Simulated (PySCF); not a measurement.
An unknown gives this computed stick spectrum. Level of theory: TDDFT wB97X-D/def2-SVPD, vertical, gas phase, core orbitals frozen in the response in PySCF 2.14.0, density-fitted response routines. Geometries: PBE0-D3(BJ)/def2-SVP, one conformer each.

| state | λ (nm) | f |
| --- | --- | --- |
| S1 | 211.7 | 0.0016 |
| S2 | 199.4 | 0.0035 |
| S3 | 199.0 | 0.0050 |
| S4 | 180.9 | 0.386 |
| S5 | 176.3 | 0.015 |
| S6 | 170.9 | 0.010 |

Orbital energies (eV): HOMO-3 -10.99, HOMO-2 -10.86, HOMO-1 -10.80, HOMO -9.10, LUMO 0.43, LUMO+1 1.56, LUMO+2 1.71.

**Question.** Which candidate is it? All have the formula C5H7BCl2.
A. `C=C(C)/C=C/B(Cl)Cl`
B. `C=C1CC(B(Cl)Cl)C1`
C. `C=C(/C=C/C)B(Cl)Cl`
D. `ClB(Cl)C=C1CCC1`

**Answer.** B. Its S1, at 5.86 eV, is the highest among the candidates; the nearest of the others has S1 at 5.34 eV. S1 is HOMO→LUMO (66%), HOMO-1→LUMO (31%). Löwdin shares by element: HOMO carbon 81% or more (atoms not listed hold the other 19%); LUMO boron 43%, chlorine 35%, carbon 11% or more. At the same level the other candidates give, for their lowest levels:
- `ClB(Cl)C=C1CCC1`: 232 nm (f 0.471); 225 nm (f 0.000); 213 nm (f 0.000); 193 nm (f 0.000); 184 nm (f 0.094); HOMO -9.52, LUMO -0.21 eV
- `C=C(C)/C=C/B(Cl)Cl`: 261 nm (f 0.703); 220 nm (f 0.000); 219 nm (f 0.000); 192 nm (f 0.071); 191 nm (f 0.000); HOMO -9.07, LUMO -0.76 eV
- `C=C(/C=C/C)B(Cl)Cl`: 274 nm (f 0.094); 216 nm (f 0.040); 215 nm (f 0.086); 210 nm (f 0.349); 186 nm (f 0.088); HOMO -8.63, LUMO -0.23 eV

The values belong to the conformer `[CH2:1]=[C:2]1[CH2:3][CH:4]([B:5]([Cl:6])[Cl:7])[CH2:8]1`: C3–C4–B5–Cl6 151°.

Run times: 4 timed runs behind this (TDDFT wB97X-D/def2-SVPD; inputs of 15 atoms) took 48 s to 1.9 min of wall time each, on one thread of Arm Neoverse V1 (where recorded). Some hosts were shared, so the times are rough.
